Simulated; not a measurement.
Species: N II. Configuration: [He] 2s2 2p2. Method: scalar-relativistic Kohn-Sham, PBEsol, spin-unpolarised, spherical densities, finite nucleus; Fermi nuclear charge, rms radius 2.5582 fm; computed with a radial shooting solver on a logarithmic mesh with Libxc functionals.

Unscreened Slater integrals over Kohn-Sham orbitals (eV).

integral,value
"F0(2p,2p)",19.640
"F2(2p,2p)",8.9444
"F0(2p,2s)",19.656
"G1(2p,2s)",12.040
"F0(2p,1s)",28.007
"G1(2p,1s)",3.0078
"F0(2s,2s)",19.808
"F0(2s,1s)",28.016
"G0(2s,1s)",2.0856
"F0(1s,1s)",111.52

Derived for the open shells (J is the average intra-shell exchange parameter used in DFT+U). 2p: J = F2/5 = 1.789 eV; in LS coupling 1D lies 6 F2/25 = 2.147 eV above 3P.

The calculation behind this took 0.06 s on one thread (processor not recorded).
